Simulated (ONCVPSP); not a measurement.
PBE ONCV dataset for Zr (Z = 40), scalar-relativistic all-electron reference.

zirconium (Zr), optimised norm-conserving Vanderbilt (ONCV), made with ONCVPSP 4.0.1 (PBE, scalar-relativistic). Core [Kr], reference 4d3 5s1. Waves: 5s: rc 2.35 bohr, ncon 4, nbas 7, qcut 2.4 1/bohr, 2 projectors, debl 1.3 Ha; p scattering state at 0.17 Ha: rc 2.40 bohr, ncon 4, nbas 7, qcut 2.8 1/bohr, 2 projectors, debl 2.5 Ha; 4d: rc 2.10 bohr, ncon 4, nbas 7, qcut 4.4 1/bohr, 2 projectors, debl 2.4 Ha; f scattering state at 0.45 Ha: rc 2.20 bohr, ncon 4, nbas 8, qcut 5.6 1/bohr, 3 projectors, debl 0.3 Ha. Local part: polynomial inside 2.10 bohr (lpopt 5, dvloc0 3 Ha). Core correction: polynomial model core, fcfact 0.3.

All-electron outer shells of the reference configuration (PBE, scalar-relativistic, ld1.x):

```tsv
shell	level (eV)	outermost node (bohr)	outermost maximum (bohr)
4p	-30.51	0.56	1.19
5s	-3.84	1.48	3.23
4d	-2.33	0.58	1.65
```

Problem. Does the generator finish with these settings?

Solution. No. ONCVPSP 4.0.1 stopped with "optimize: ERROR ps0norm > uunorm, code will stop": the continuity conditions at rc already need more norm inside rc than the all-electron wave has, so norm conservation cannot be met. It happened in the s channel.

The ONCVPSP run behind this lasted 0.33 s of wall time on one thread (processor not recorded).
